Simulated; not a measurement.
Reactions of `C=C(F)[SiH3]`.

Program: an electronic-structure code. Geometries: PBE0-D4/def2-TZVP. ΔE: electronic, gas phase. CBS: MP2 limit from def2 TZ/QZ plus the TZ coupled-cluster correction, frozen cores. This one scheme is used for every species. DFT in def2-TZVPP. Each species was taken in one conformer, which may not be the lowest.

```csv
reaction,ωB97M-V (kJ/mol),PBE0-D4 (kJ/mol),CCSD(T)/CBS(def2) (kJ/mol)
`C=C(F)[SiH3]` + `CS[Si]O` → `CS[Si]O[SiH3]` + `C=CF`,-95,-90,-98
`C=C(F)[SiH3]` + `C=CNC` → `C=C([SiH3])NC` + `C=CF`,1,0,1
`C=C(F)[SiH3]` + `[SiH3]S` → `C=C(F)S[SiH3]` + SiH₄,34,30,36
`C=C(F)[SiH3]` + H₂S → `C=C(F)S` + SiH₄,39,34,42
`C=C(F)[SiH3]` + `O[Si](O)(F)O[SiH3]` → `O[Si](F)(O[SiH3])O[SiH3]` + `C=CF`,-107,-102,-110
`C=C(F)[SiH3]` + CH₃SH → `C=C([SiH3])SC` + H–F,-39,-48,-55
`C=C(F)[SiH3]` + `OC=S` → `C=C([SiH3])OC=S` + H–F,-3,-7,-16
`C=C(F)[SiH3]` + `CN(C)N` → `CN(C)N[SiH3]` + `C=CF`,-37,-35,-36
`C=C(F)[SiH3]` + `OCO` → `OC(O)[SiH3]` + `C=CF`,22,23,24
`C=C(F)[SiH3]` + `C=C(O)Cl` → `C=C(Cl)O[SiH3]` + `C=CF`,-92,-86,-94
```

Largest T1 diagnostic: 0.018, for `OC=S`.

Wall times of runs on species here: PBE0-D4/def2-TZVP vibrational analysis (15 runs), 1.2 s to 3.5 min each. They ran on 2 to 4 threads of various Arm Neoverse and Intel Xeon processors (where recorded). Some shared hosts; development build.
